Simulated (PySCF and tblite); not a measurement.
Results of a calculation; reference values are marked as such.
C6H6N2S, numbered as in [NH2:1][C:2](=[S:3])[c:4]1[cH:5][cH:6][cH:7][n:8][cH:9]1.

Level: PBE0-D3(BJ)/def2-SVP (IEF-PCM, chloroform)//GFN2-xTB, thermal terms from GFN2-xTB, symmetry numbers and mirror pairs counted. Conformers within 3 kcal/mol (GFN2-xTB free energy) were kept, 10 at most. Programs: PySCF with density fitting and tblite.

An NOE distance is ⟨r⁻⁶⟩^(−1/6) over all pairs of like atoms and, for the average, over conformers.

Torsions listed: H1–N1–C2–S3, S3–C2–C4–C5. Of a mirror pair one member is shown.

| conformer | shape | weight % |
| --- | --- | --- |
| 1 | -174°, 27° | 68.9 |
| 2 | 171°, 149° | 31.1 |

Problem. Which H–H contacts under 3.5 Å would NOEs report (pairs on one atom left out) at 298.15 K?

Solution. 
```
     pair  in 1 (Å)  in 2 (Å)  average (Å)
H5 ··· H6      2.50      2.48         2.49
H6 ··· H7      2.50      2.50         2.50
H1 ··· H9      2.44      4.50         2.60
H1 ··· H5      4.51      2.49         2.99
```

Longer pairs under the limit may be missing.

Problem. In a model where alignment follows shape alone (order matrix 0.001 × (3G/tr G − 1)/2, G the second moments of the atom positions; splitting J + 2D), what are the one-bond C–H dipolar couplings D?

Solution. H5 0.5 Hz (1.5 in conformer 1), H6 -4.9 Hz (-6.3 in conformer 1), H7 -12.3 Hz (-11.9 in conformer 1), H9 -3.2 Hz (-4.3 in conformer 1).

Cost: the calculation behind this (15 atoms in its input) took 77 s (wall time) on one thread of Intel Xeon at 2.6 GHz. The host was shared with other jobs.
